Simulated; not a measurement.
Reaction (ligand exchange at the Si–Cl bond): `C[Si](F)(Cl)C#N` + H–F → `C[Si](F)(F)C#N` + HCl

Calculated with an electronic-structure code (gas phase, PBE0-D4/def2-TZVP geometries, no zero-point term in ΔE). CBS: MP2 limit from def2 TZ/QZ plus the TZ coupled-cluster correction, frozen cores. This one scheme is used for every species. DFT in def2-TZVPP. HSE06 is defined as in plane-wave codes.

```csv
level,ΔE (kcal/mol)
PBE-D4,-9.8
BLYP-D4,-12.0
CAM-B3LYP-D4,-13.6
r2SCANh,-12.2
HSE06,-10.8
LC-ωPBE,-12.1
HF/def2-SVP,-13.0
MP2/def2-QZVPP,-10.3
```

What does CCSD(T)/CBS give? (An estimate is asked.)

The calculation gave: -11.4 kcal/mol. The listed levels differ from it by 1.6, -0.6, -2.2, -0.8, 0.6, -0.7, -1.6, 1.1 kcal/mol.

Largest T1 diagnostic among the species: 0.012.

The D4 term adds +1.6 kcal/mol with B3LYP and +0.9 kcal/mol with PBE0; it sums over pairs of atoms, weighted by their polarisabilities, and B3LYP, whose exchange is more repulsive, gets the larger term. In def2-TZVPP, CCSD(T) changes the Hartree–Fock value by +3.2 kcal/mol (the triples alone add +0.7 kcal/mol) and MP2 changes it by +4.9 kcal/mol.

B3LYP here is the variant with VWN-RPA as its local correlation; programs differ in this.

CCSD(T)/CBS has its own doubt, a few kJ/mol and more with outer-core shells, so smaller differences from it don't rank the levels.

Wall times of runs on species here (2 to 9 atoms): BLYP-D4/def2-TZVPP single point (4 runs), 0.15 to 3.1 s each on 2 to 4 threads; PBE0-D4/def2-TZVP vibrational analysis (4 runs), 1.2 s to 1.8 min each on 2 to 4 threads, plus one NVIDIA H100 GPU for one of the runs. They ran on AMD EPYC 7R13 or Arm Neoverse V2 (where recorded). Some hosts and some GPUs were shared, and the program was a development build.
